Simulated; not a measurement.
Z-matrix (Å, degrees):
```
C
Si 1 1.857
H 1 1.093 2 111.3
H 1 1.093 2 110.5 3 120.1
H 1 1.093 2 110.1 3 -120.3
O 2 1.647 1 113.5 3 62.9
S 2 2.143 1 106.2 3 -59.3
H 2 1.481 1 112.2 3 -179.7
H 6 0.959 2 117.3 1 -67.2
Si 7 2.138 2 97.8 1 176.1
H 10 1.485 7 110.4 2 40.6
H 10 1.484 7 106.7 2 160.2
H 10 1.484 7 111.4 2 -80.9
```

Total charge 0; spin multiplicity 1.

Problem. List the ωB97M-V/def2-TZVPP orbital energies in eV. (Best estimate.)

Solution. Computed: Occupied: -2426.34, -1807.80, -1807.46, -526.30, -281.14, -220.38, -163.45, -163.41, -163.34, -148.73, -148.49, -102.89, -102.85, -102.81, -102.64, -102.59, -102.58, -31.06, -23.15, -22.33, -18.31, -17.51, -15.16, -14.42, -14.19, -13.35, -13.25, -12.49, -12.18, -11.84, -11.01, -10.70, -9.63. Lowest empty: 1.80, 2.07, 2.45, 2.73, 2.96, 3.55, 3.80, 3.89.

Wall-clock times of runs on this molecule (13 atoms): B97M-V/def2-TZVPP single point, 5.5 s; wB97M-V/def2-TZVPP single point, 8 s. They ran on 4 threads of Intel Xeon 6975P-C. The hosts were shared, and the program was a development build.
